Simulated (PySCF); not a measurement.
A GIAO shielding run with PySCF 2.14 (density fitting, non-relativistic, gas phase) on SMILES CC(C)(C)C1CCCC1, C$_{9}$H$_{18}$:

```
{"job": {"kind": "nmr", "xc": "PBE0", "basis": "pcSseg-1"}, "charge": 0, "multiplicity": 1}
C     -1.705889    -1.616335    -0.104708
C     -1.225663    -0.174748     0.089836
C     -2.093981     0.747770    -0.771182
C     -1.399201     0.210864     1.561292
C      0.243319    -0.066025    -0.377441
C      1.270430    -0.945359     0.343362
C      2.629554    -0.422351    -0.138591
C      2.389077     1.047899    -0.555394
C      0.901013     1.315326    -0.295844
H     -1.150952    -2.319764     0.534235
H     -1.578480    -1.937703    -1.151178
H     -2.774151    -1.709655     0.147753
H     -3.159257     0.633092    -0.514871
H     -1.979071     0.513524    -1.841934
H     -1.829899     1.806300    -0.627028
H     -1.094971     1.251074     1.752600
H     -0.816939    -0.442342     2.228788
H     -2.456952     0.119267     1.854243
H      0.248716    -0.366430    -1.444238
H      1.173806    -0.802014     1.432635
H      1.138107    -2.019663     0.147839
H      3.404249    -0.518709     0.636858
H      2.980682    -1.011811    -0.999860
H      3.033432     1.751689    -0.007453
H      2.620214     1.185762    -1.623138
H      0.473597     2.043818    -1.000509
H      0.761721     1.727756     0.717538
```

Hardware: 1 thread of an Arm Neoverse N1, shared host. The job also computes population analyses, field gradients.

Problem. How large is the calculation?

Solution. 72 electrons, 243 basis functions and 1251 auxiliary functions.

Problem. How long does it take?

Solution. 120 s of wall time, with 12 SCF cycles and 4 response iterations. Times on a shared host scatter by some tens of per cent.

Problem. And these other runs on the same molecule and hardware: GIAO shielding at KT2/pcSseg-1?

Solution. KT2/pcSseg-1: 243 functions, 2.3 min.
